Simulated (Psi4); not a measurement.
Here is a job for Psi4.
```
memory 2 GB

molecule mol {
0 2
C    -0.000000   -0.000000   -0.468661
C     0.000000    0.000000    0.723271
H    -0.000000   -0.000000   -1.527659
}

set {
  basis 6-31g**
  reference uhf
  freeze_core true
  mp2_type conv
  scf_type pk
  puream true
  d_convergence 1e-8
}

energy('ccsd(t)')
print_variables()
```

Task: What does this run give for the nuclear repulsion energy, number of basis functions, MP2 correlation energy, SCF-reference <S^2>, total energy, coupled-cluster correlation energy (without the perturbative part)?

Result: 
| Quantity | Result |
|---|---|
| nuclear repulsion energy | 20.3915 Eh |
| number of basis functions | 33 |
| MP2 correlation energy | -0.1973 Eh |
| SCF-reference <S^2> | 1.105 |
| total energy | -152.786935 Ry |
| coupled-cluster correlation energy (without the perturbative part) | -0.2326 Eh |

These values belong to the state on which the SCF converged, which isn't shown to be the lowest.
